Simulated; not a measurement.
The numbers below are computed, except where a source is named.
Exchange energies: the exact (Fock) value of the Kohn-Sham orbitals and density-functional approximations, in hartree. Species: Tl3+ [Xe] 4f14 5d10; Yb+ [Xe] 4f14 6s1; Pb4+ [Xe] 4f14 5d10; Am [Rn] 5f7 7s2; Re [Xe] 4f14 5d5 6s2. Level of theory: non-relativistic Kohn-Sham, exchange-only PBE, spin-polarised, spherical densities, point nucleus (a radial shooting solver on a logarithmic mesh with Libxc functionals). Every spin shell is full or empty, so the densities are truly spherical. Functionals are evaluated on that one density, not self-consistently.

functional      Tl3+       Yb+      Pb4+        Am        Re
exact       -351.435  -275.641  -358.128  -454.699  -309.859
LDA          -338.09   -265.18   -344.54   -438.73   -298.05
PBE          -350.18   -275.43   -356.80   -453.22   -309.13
PBEsol       -345.11   -271.13   -351.65   -447.11   -304.48
revPBE       -350.49   -275.70   -357.11   -453.55   -309.41
PW86         -349.99   -275.50   -356.59   -452.71   -309.10
OPTX         -358.14   -281.15   -364.96   -464.24   -315.83
WC           -349.21   -274.56   -355.81   -452.11   -308.22
SOGGA        -345.08   -271.11   -351.62   -447.08   -304.45
B86b         -351.38   -276.44   -358.01   -454.67   -310.23
G96          -353.03   -277.65   -359.70   -456.88   -311.62
TPSS         -349.89   -275.29   -356.49   -452.60   -308.91
revTPSS      -348.24   -273.85   -354.83   -450.68   -307.37
r2SCAN       -350.79   -275.77   -357.43   -453.70   -309.58
TASK         -345.09   -270.75   -351.69   -446.92   -304.24

Cost: 5 timed runs behind this took 0.36 to 0.49 s of wall time each (median 0.42 s), on one thread (processor not recorded).
